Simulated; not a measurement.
A set of 12 reactions (ligand exchange), with CCSD(T)/CBS values in kJ/mol:

```
                                                                          reaction      ΔE
                       `[SiH3]C[AsH][SiH3]` + `CBS` → `CBS[SiH3]` + `C[AsH][SiH3]`   -49.9
           `B[CH2][SnH2][F]` + `N=C([SiH3])S` → `BSC(=N)[SiH3]` + `[CH3][SnH2][F]`   -68.4
                                 `C=C([SiH3])SC` + `C#CN` → `C#CN[SiH3]` + `C=CSC`   -48.0
                   `[SiH3]C[AsH][SiH3]` + `N=CF` → `F/C=N/[SiH3]` + `C[AsH][SiH3]`   -45.3
                   `BC(=C)O[SiH2]F` + `CO[SiH2]N` → `CO[SiH2]N[SiH2]F` + `BC(=C)O`    21.3
                                     `B[CH2][SnH3]` + `C=N` → `C=[N][SnH3]` + `BC`    25.9
                        `[CH3][Zn][S][SiH3]` + CH₃OH → `C[O][Zn][CH3]` + `[SiH3]S`    72.6
                                         `CBC=O` + `OC=[Se]` → `CBOC=[Se]` + `C=O`  -129.7
                               `B[SiH2]C=N` + `N[SiH3]` → `BN[SiH3]` + `N=C[SiH3]`  -161.4
`[SiH3][SiH2]SCS` + `[OH][In]([OH])[OH]` → `[OH][In]([OH])[O][SiH3]` + `[SiH3]SCS`   -95.6
                                                 `NBCBr` + CH₃NH₂ → `CNBN` + `CBr`   -78.6
                   `[BH2][Zn][SiH2][ZnH]` + NH₃ → `[NH2][ZnH]` + `[BH2][Zn][SiH3]`    15.3
```

Gas-phase electronic energies from the program, PBE0-D4/def2-TZVP geometries. CCSD(T)/CBS is the MP2 limit (def2-TZVPP, def2-QZVPP) plus CCSD(T) − MP2 in def2-TZVPP, frozen cores. This one scheme is used for every species. Functionals use def2-TZVPP. B3LYP here is the variant with VWN-RPA as its local correlation; programs differ in this. def2 core potentials past Kr. For As, Br, In, Se, Sn outer-core shells are correlated without core-valence functions, which leaves a few kJ/mol of doubt a bond. Scalar relativity is left out up to krypton. One conformer a species, not always the lowest.

Q: Give the mean, mean absolute and largest difference (level minus CCSD(T)/CBS, kJ/mol) for: r2SCAN-D4, PBE0-D4, ωB97X-V, ωB97M-V, r2SCAN, PBE0, B3LYP, CCSD/def2-TZVPP, HF/def2-QZVPP, MP2/def2-QZVPP, SCS-MP2/def2-QZVPP, HF/CBS(def2), MP2/CBS(def2), CCSD/CBS(def2). (Estimate.)

A: Computed: 
```tsv
level	mean	mean absolute	largest
r2SCAN-D4	0.5	4.0	9.7
PBE0-D4	4.1	5.8	21.0
ωB97X-V	-1.4	3.2	-8.7
ωB97M-V	-0.8	1.7	-4.3
r2SCAN	0.1	4.1	10.7
PBE0	2.8	5.5	16.5
B3LYP	-4.0	5.7	-11.5
CCSD/def2-TZVPP	-2.1	2.6	-6.3
HF/def2-QZVPP	-10.1	11.6	-38.0
MP2/def2-QZVPP	-2.6	2.8	-7.0
SCS-MP2/def2-QZVPP	-4.5	4.9	-13.6
HF/CBS(def2)	-10.2	11.7	-38.4
MP2/CBS(def2)	-1.8	2.5	-5.9
CCSD/CBS(def2)	-0.9	1.6	-4.7
```

The largest T1 diagnostic in the set is 0.017, for `[OH][In]([OH])[OH]` (customary mark 0.02).

CCSD(T)/CBS is a level of theory with its own doubt, and the functionals carry their triple-zeta basis error, so these figures describe this set and don't rank the functionals.

Wall times of runs on species here (4 to 14 atoms): PBE0-D4/def2-TZVPP single point (46 runs), 0.35 to 15 s each on 2 to 4 threads, plus one NVIDIA H100 GPU for 2 of the runs; B97M-V/def2-TZVPP single point (38 runs), 1.1 to 30 s each on 2 to 4 threads, plus one NVIDIA H100 GPU for one of the runs; CCSD(T)/def2-QZVPP single point (10 runs), 6.5 s to 5.7 min each on 2 to 4 threads, plus one NVIDIA H100 GPU for 3 of the runs; PBE0-D4/def2-TZVP vibrational analysis (38 runs), 4 s to 6.5 min each on 2 to 4 threads, plus one NVIDIA H100 GPU for 2 of the runs. They ran on various AMD EPYC, Arm Neoverse and Intel Xeon processors (where recorded). Some hosts and some GPUs were shared with other jobs. The program was a development build.
